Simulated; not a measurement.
Species: Tb IV. Configuration: [Kr] 4d10 4f9 5s1 5p6 (not the ground configuration).

Method: Dirac Kohn-Sham, BLYP, spin-unpolarised, spherical densities, point nucleus; open shells are shared between the two j in proportion to 2j + 1; computed with a radial shooting solver on a logarithmic mesh with Libxc functionals.

Energy parts (eV):
| part | energy |
|---|---|
| total | -318823.46 |
| kinetic | 348745.23 |
| electron-nucleus | -783129.01 |
| Hartree | 122560.54 |
| exchange-correlation | -7000.23 |

Orbitals (lengths in bohr, moments of r in powers of bohr; <r^-3> diverges for s and p1/2; r(max) is where P^2 peaks; r(90%) holds 90 % of the orbital's charge):
| orbital | occ. | eigenvalue (eV) | <r^-3> | <r^2> | r(90%) | r(max) |
|---|---|---|---|---|---|---|
| 1s1/2 | 2 | -51841.52 | - | 0.0006314 | 0.0389 | 0.01364 |
| 2s1/2 | 2 | -8613.227 | - | 0.009826 | 0.142 | 0.07766 |
| 2p1/2 | 2 | -8186.542 | - | 0.007123 | 0.125 | 0.05858 |
| 2p3/2 | 4 | -7439.597 | 10450 | 0.008353 | 0.134 | 0.06450 |
| 3s1/2 | 2 | -1932.039 | - | 0.06537 | 0.351 | 0.2200 |
| 3p1/2 | 2 | -1746.590 | - | 0.06079 | 0.344 | 0.2073 |
| 3p3/2 | 4 | -1592.398 | 2231 | 0.06780 | 0.362 | 0.2197 |
| 3d3/2 | 4 | -1273.026 | 376.2 | 0.05393 | 0.334 | 0.1743 |
| 3d5/2 | 6 | -1239.378 | 333.1 | 0.05588 | 0.339 | 0.1778 |
| 4s1/2 | 2 | -405.3840 | - | 0.3314 | 0.779 | 0.5051 |
| 4p1/2 | 2 | -332.7745 | - | 0.3483 | 0.805 | 0.5089 |
| 4p3/2 | 4 | -298.4667 | 496.9 | 0.3872 | 0.849 | 0.5356 |
| 4d3/2 | 4 | -178.9547 | 71.10 | 0.4437 | 0.930 | 0.5422 |
| 4d5/2 | 6 | -172.7638 | 61.98 | 0.4592 | 0.946 | 0.5509 |
| 5s1/2 | 1 | -75.4802 | - | 1.920 | 1.88 | 1.176 |
| 5p1/2 | 2 | -55.4408 | - | 2.397 | 2.12 | 1.279 |
| 5p3/2 | 4 | -50.7047 | 67.90 | 2.699 | 2.25 | 1.356 |
| 4f5/2 | 3.85714 | -31.8510 | 8.674 | 0.9517 | 1.47 | 0.5527 |
| 4f7/2 | 5.14286 | -31.0417 | 8.335 | 0.9835 | 1.50 | 0.5580 |
| 5d3/2 | 0 | -24.9714 | 5.161 | 5.359 | 3.26 | 1.786 |
| 5d5/2 | 0 | -24.5307 | 4.473 | 5.545 | 3.31 | 1.821 |
| 6s1/2 | 0 | -23.1385 | - | 10.59 | 4.36 | 2.870 |
| 6p1/2 | 0 | -18.2792 | - | 13.86 | 5.00 | 3.283 |
| 6p3/2 | 0 | -17.4224 | 12.69 | 15.05 | 5.21 | 3.431 |

The highest occupied level is 4f7/2 at -31.042 eV. Summed over all electrons, <r^2> = 34.82 bohr^2, which gives a Langevin (diamagnetic) susceptibility term of -27.6 x 10^-6 cm^3/mol. The density falls to 0.001 e/bohr^3 at r = 3.27 bohr.

The calculation behind this needed 0.25 s (wall time) on one thread (processor not recorded).
